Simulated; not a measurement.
Species: Ni2+. Configuration: [Ar] 3d8 (the NIST ground configuration). Method: scalar-relativistic Kohn-Sham, LDA (Slater exchange, Perdew-Wang correlation), spin-polarised, spherical densities, finite nucleus; open shells are filled with parallel spins first; Fermi nuclear charge, rms radius 3.7757 fm; computed with a radial shooting solver on a logarithmic mesh with Libxc functionals.

Unscreened Slater integrals over Kohn-Sham orbitals (eV). They are taken over the spin-up orbitals.

| integral | value |
|---|---|
| F0(3d,3d) | 26.449 |
| F2(3d,3d) | 12.054 |
| F4(3d,3d) | 7.4628 |
| F0(3d,3p) | 28.716 |
| F2(3d,3p) | 13.412 |
| G1(3d,3p) | 16.600 |
| G3(3d,3p) | 10.023 |
| F0(3d,3s) | 29.310 |
| G2(3d,3s) | 12.553 |
| F0(3p,3p) | 31.607 |
| F2(3p,3p) | 15.744 |
| F0(3p,3s) | 32.306 |
| G1(3p,3s) | 21.347 |
| F0(3s,3s) | 33.069 |

Derived for the open shells (J is the average intra-shell exchange parameter used in DFT+U). 3d: Racah B = F2/49 - 5 F4/441 = 0.1614 eV, C = 35 F4/441 = 0.5923 eV, C/B = 3.67, F4/F2 = 0.619, J = (F2 + F4)/14 = 1.394 eV.

Time and hardware: the run behind this took 0.13 s of wall time on one thread (processor not recorded).
